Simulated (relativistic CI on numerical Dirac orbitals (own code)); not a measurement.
Line list: Electric-dipole lines, Cm77+

Computed by Dirac-Coulomb-Breit CI, separate exchange-only KLI orbitals for each configuration, QED by a radiative potential, unscaled Slater integrals (own radial code, finite nucleus).

Configurations in the expansion (outside the closed core [Ne]): 3s2 3p6 3d, 3s2 3p5 3d2, 3s 3p6 3d2, 3s2 3p6 4s, 3s2 3p6 4p, 3s2 3p6 4d, 3s2 3p5 3d 4s, 3s2 3p6 4f, 3s2 3p5 3d 4p, 3p6 3d3, 3p5 3d4, 3p5 3d3 4s. Double excitations out of closed p, d and f shells are left out; levels of such configurations are missing from the list, as are those of other unlisted configurations, and high levels can miss mixing partners. These lack a partner that the ground configuration has and come out too high: 3s2 3p5 3d 4p.

```
λ vac (nm)                      Lower                        Upper   A (s⁻¹)  log gf  S velocity/length
   0.25336      3s2 3p6 3d 2D_3/2 [1]     3s2 3p6 4f 2F°_5/2 [188]  6.19e+14    0.55               0.96
   0.26522      3s2 3p6 3d 2D_5/2 [2]     3s2 3p6 4f 2F°_7/2 [195]  6.45e+14    0.74               0.96
   0.29221      3s2 3p6 3d 2D_5/2 [2]  3s2 3p5 3d 4s 2D°_5/2 [102]  8.82e+13   -0.17               0.96
   0.29285      3s2 3p6 3d 2D_3/2 [1]   3s2 3p5 3d 4s 2D°_3/2 [78]  1.09e+14   -0.25               0.96
   0.29300      3s2 3p6 3d 2D_3/2 [1]   3s2 3p5 3d 4s 2F°_5/2 [77]  6.58e+13   -0.29               0.96
   0.29342      3s2 3p6 3d 2D_3/2 [1]   3s2 3p5 3d 4s 2F°_5/2 [76]  5.43e+13   -0.38               0.96
   0.29378      3s2 3p6 3d 2D_5/2 [2]   3s2 3p5 3d 4s 2F°_7/2 [96]  9.32e+13   -0.02               0.96
   0.73758      3s2 3p6 3d 2D_3/2 [1]     3s2 3p5 3d2 2D°_3/2 [34]  5.01e+13    0.21               0.89
   0.73918      3s2 3p6 3d 2D_3/2 [1]     3s2 3p5 3d2 2P°_1/2 [33]  2.52e+13   -0.38               0.89
   0.73927      3s2 3p6 3d 2D_5/2 [2]     3s2 3p5 3d2 2P°_3/2 [42]  3.31e+13    0.04               0.89
   0.74324      3s2 3p6 3d 2D_5/2 [2]     3s2 3p5 3d2 2F°_7/2 [41]  3.00e+13    0.30               0.90
   0.74564      3s2 3p6 3d 2D_5/2 [2]     3s2 3p5 3d2 2D°_5/2 [40]  3.22e+13    0.21               0.89
   0.76772      3s2 3p6 3d 2D_3/2 [1]     3s2 3p5 3d2 4G°_5/2 [32]  7.59e+12   -0.40               0.89
   0.77323  3s2 3p5 3d2 2H°_11/2 [13]       3s 3p6 3d2 2G_9/2 [54]  3.13e+13    0.45               0.95
   0.77494    3s2 3p5 3d2 4F°_5/2 [5]       3s 3p6 3d2 4F_5/2 [44]  1.36e+13   -0.13               0.96
   0.77564    3s2 3p5 3d2 2G°_7/2 [6]       3s 3p6 3d2 4F_5/2 [44]  3.43e+13    0.27               0.95
   0.77607  3s2 3p5 3d2 4G°_11/2 [23]       3s 3p6 3d2 4F_9/2 [59]  3.09e+13    0.45               0.96
   0.77666   3s2 3p5 3d2 2F°_7/2 [26]       3s 3p6 3d2 2D_5/2 [60]  3.00e+13    0.21               0.97
   0.77691    3s2 3p5 3d2 4D°_3/2 [3]       3s 3p6 3d2 4F_3/2 [43]  1.92e+13   -0.16               0.96
   0.77715    3s2 3p5 3d2 4G°_9/2 [9]       3s 3p6 3d2 4F_7/2 [51]  3.06e+13    0.35               0.96
   0.77757   3s2 3p5 3d2 4F°_7/2 [10]       3s 3p6 3d2 4F_5/2 [52]  2.04e+13    0.04               0.96
   0.77841    3s2 3p5 3d2 2P°_3/2 [7]       3s 3p6 3d2 4P_1/2 [45]  4.77e+13   -0.06               0.96
   0.78173    3s2 3p5 3d2 4F°_5/2 [5]       3s 3p6 3d2 4F_3/2 [43]  1.77e+13   -0.19               0.96
   0.78563   3s2 3p5 3d2 2G°_9/2 [18]       3s 3p6 3d2 2G_9/2 [54]  1.43e+13    0.12               0.98
    1.7796      3s2 3p6 3d 2D_3/2 [1]     3s2 3p5 3d2 2P°_1/2 [22]  4.20e+12   -0.40               0.76
    1.7887      3s2 3p6 3d 2D_5/2 [2]     3s2 3p5 3d2 2P°_3/2 [31]  3.59e+12   -0.16               0.76
    1.7950      3s2 3p6 3d 2D_5/2 [2]     3s2 3p5 3d2 2D°_5/2 [30]  4.55e+12    0.12               0.78
    1.8004      3s2 3p6 3d 2D_3/2 [1]     3s2 3p5 3d2 2F°_5/2 [21]  3.90e+12    0.06               0.79
    1.8205      3s2 3p6 3d 2D_3/2 [1]     3s2 3p5 3d2 2D°_3/2 [20]  3.38e+12   -0.17               0.77
    1.8709      3s2 3p6 3d 2D_5/2 [2]     3s2 3p5 3d2 2F°_7/2 [28]  1.28e+12   -0.27               0.78
```

Terms are leading LS components. Brackets give the number of a level in order of energy, since labels repeat. The list gives strong lines, with weight on those to low levels, among the lowest 200 of 570 levels, so that lines to higher ones, which can be the strongest, are missing. Levels whose partners in the same complex of configurations lie outside the list can be far off, and so can their lines. Rates are taken at the computed energies, electric ones in the length gauge. A velocity-to-length ratio far from 1 marks an uncertain rate.

At this charge energies of transitions that change n are usually good to better than 1 %, and those within a shell (Δn = 0) to a few per cent.

LS names give the leading component of a level, which can be under half, so a name can repeat, a term be missing and a line seem to break the LS rules.

Run time: the run behind this needed 0.43 s (wall time) on one thread of Arm Neoverse V2. The host was shared with other jobs.
